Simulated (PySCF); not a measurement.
C₇H₆F₃ (charge +1).
Numbering: `[CH:1]#[C:2][C@@H:3]([F:4])[C+:5]([CH2:6][F:7])[C:8](=[CH2:9])[F:10]` (hydrogens: H11 on C1; H12 on C3; H13, H14 on C6; H15, H16 on C9)

Method: PySCF, PBE0-D3(BJ)/def2-SVP geometry optimisation, gas phase.

(1) Give the optimised bond lengths and angles.

## Answers

(1) 
| bond | length (Å) |
| --- | --- |
| C1≡C2 | 1.213 |
| C2–C3 | 1.461 |
| C3–F4 | 1.354 |
| C3–C5 | 1.502 |
| C5–C6 | 1.471 |
| C6–F7 | 1.346 |
| C5–C8 | 1.415 |
| C8=C9 | 1.361 |
| C8–F10 | 1.321 |
| C1–H11 | 1.080 |
| C3–H12 | 1.104 |
| C6–H13 | 1.108 |
| C6–H14 | 1.113 |
| C9–H15 | 1.090 |
| C9–H16 | 1.095 |

A selection of angles:
| angle | degrees |
| --- | --- |
| C2–C1–H11 | 178.3 |
| C1–C2–C3 | 176.2 |
| C2–C3–F4 | 113.2 |
| C2–C3–C5 | 98.6 |
| C2–C3–H12 | 111.5 |
| F4–C3–C5 | 110.9 |
| F4–C3–H12 | 110.2 |
| C5–C3–H12 | 112.0 |
| C3–C5–C6 | 115.0 |
| C3–C5–C8 | 118.1 |
| C6–C5–C8 | 127.0 |
| C5–C6–F7 | 115.7 |
| C5–C6–H13 | 108.4 |
| C5–C6–H14 | 105.9 |
| F7–C6–H13 | 110.8 |
| F7–C6–H14 | 110.7 |
| H13–C6–H14 | 104.8 |
| C5–C8–C9 | 125.4 |
| C5–C8–F10 | 115.1 |
| C9–C8–F10 | 119.5 |
| C8–C9–H15 | 120.9 |
| C8–C9–H16 | 118.9 |
| H15–C9–H16 | 120.1 |

Dihedral angles: C2–C3–C5–C6 -99° (anticlinal); C3–C5–C6–F7 171° (antiperiplanar); C3–C5–C8–C9 178° (antiperiplanar).

The C–F distances run from 1.321 Å (C8–F10, drawn single) to 1.354 Å (C3–F4, drawn single), a spread of 0.033 Å. C5 (carbon bonded to 3 C) is planar (angles 127.0°, 118.1° and 115.0°, sum 360.0°, 0.01 Å off the plane of its three neighbours). C8 (carbon bonded to 2 C and F) is planar (angles 125.4°, 119.5° and 115.1°, sum 360.0°, 0.02 Å off the plane of its three neighbours). Of the pairs four or more bonds apart, F7···H15 is among the closest relative to their van der Waals radii: 2.07 Å, 78 % of the sum of Bondi's values. The 6 C–C bonds span 1.213 Å (C1≡C2, drawn triple) to 1.502 Å (C3–C5, drawn single), a spread of 0.289 Å. C9 (carbon bonded to C and 2 H) is planar (angles 120.9°, 120.1° and 118.9°, sum 360.0°, 0.01 Å off the plane of its three neighbours).

Point group: C1 (no symmetry element, even within 0.4 Å). PBE0-D3(BJ)/def2-SVP frequencies: not computed here.

On one thread of an Arm Neoverse V1 (shared host), this took 3.7 min wall. This is the geometry optimisation.

One conformer stands for the species.
